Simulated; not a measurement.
The numbers below are computed, except where a source is named.
The gallium ion Ga+, 30 electrons, occupied as [Ar] 3d10 4s2.

Code: a radial shooting solver on a logarithmic mesh with Libxc functionals. Model: scalar-relativistic Kohn-Sham, PBE, spin-polarised, spherical densities, finite nucleus; Fermi nuclear charge, rms radius 3.9973 fm.

Energy parts (eV):
total: -52891.266
kinetic: 53790.462
electron-nucleus: -127216.468
Hartree: 22583.410
exchange-correlation: -2048.670

Orbitals (lengths in bohr, moments of r in powers of bohr; <r^-3> diverges for s and p1/2; r(max) is where P^2 peaks):
orbital  occ.  eigenvalue (eV)   r(max)  <r^-3>       <r^4>
1s          2        -10238.19  0.03178       -  0.00002600
2s          2        -1270.582   0.1824       -    0.005435
2p          6        -1107.116   0.1464   890.7    0.004006
3s          2        -156.4050   0.5645       -      0.3912
3p          6        -107.1441   0.5669   117.6      0.5212
3d         10         -27.4226   0.5335   11.70       1.925
4s          2         -16.3320    1.849       -       52.50
4p          0          -9.0680    2.314   5.546       156.1

The highest occupied level is 4s at -16.332 eV. The electron density at the nucleus is 2.856e+04 e/bohr^3 (large components only). The density falls to 0.001 e/bohr^3 at r = 3.74 bohr. Summed over all electrons, <r^2> = 24.46 bohr^2, which gives a Langevin (diamagnetic) susceptibility term of -19.4 x 10^-6 cm^3/mol.

Cost: the run behind this took 4.8 s of wall time on one thread (processor not recorded).
